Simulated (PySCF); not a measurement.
**A survey of ¹⁷O NMR shifts**

PySCF calculation with shielding tensors at PBE0/pcSseg-1 (GIAO) and coordinates at the GFN2-xTB level; non-relativistic, single conformer, fast rotation and ring inversion assumed for equivalent nuclei, gas phase.

Shieldings were converted by a linear fit to measured shifts: ¹⁷O (scatter 10.7 ppm rms, 12.2 ppm with the 3 outliers that the fit left out vs liquid water, solution or neat liquid). A few per cent of atoms miss by over 2 rms, more outside the fitted compound classes.

Question: Give the ¹⁷O shifts of `CPC[P@](C)(=O)CO`, `CO[SiH2][C@H]1C[SiH2]1`, `CC(=O)O[Si@H](O)N[SiH](N)N`.

Answer: 
```json
{"compound": "[CH3:1][PH:2][CH2:3][P@:4]([CH3:5])(=[O:6])[CH2:7][OH:8]", "environment": "O6: P=O oxygen", "δ (ppm)": "43.6"}
{"compound": "[CH3:1][PH:2][CH2:3][P@:4]([CH3:5])(=[O:6])[CH2:7][OH:8]", "environment": "O8: alcohol oxygen", "δ (ppm)": "-48.6"}
{"compound": "CO[SiH2][C@H]1C[SiH2]1", "environment": "oxygen bonded to C, Si", "δ (ppm)": "-39.6"}
{"compound": "[CH3:1][C:2](=[O:3])[O:4][Si@H:5]([OH:6])[NH:7][SiH:8]([NH2:9])[NH2:10]", "environment": "O3: carbonyl oxygen", "δ (ppm)": "363.9"}
{"compound": "[CH3:1][C:2](=[O:3])[O:4][Si@H:5]([OH:6])[NH:7][SiH:8]([NH2:9])[NH2:10]", "environment": "O4: oxygen bonded to C, Si", "δ (ppm)": "179.4"}
{"compound": "[CH3:1][C:2](=[O:3])[O:4][Si@H:5]([OH:6])[NH:7][SiH:8]([NH2:9])[NH2:10]", "environment": "O6: oxygen bonded to Si, H", "δ (ppm)": "25.1"}
```

Question: Match the shifts 367.0, 16.6, -18.1 ppm to `CO[C@@H]1[C@H](C)[Si@H]1SC`, `C=CC[Si@](O)(S)CC`, `C[C@@H]1C[C@@]1(F)C(=O)F`.

Answer: 367.0: C[C@@H]1C[C@@]1(F)C(=O)F (carbonyl oxygen); 16.6: C=CC[Si@](O)(S)CC (oxygen bonded to Si, H); -18.1: CO[C@@H]1[C@H](C)[Si@H]1SC (ether oxygen).

Run times: 6 timed runs behind this (PBE0/pcSseg-1 NMR shielding; inputs of 14 to 21 atoms) needed 25 to 82 s of wall time each (median 65 s), on one thread of various AMD EPYC, Arm Neoverse and Intel Xeon processors (where recorded). Some hosts were shared with other jobs.
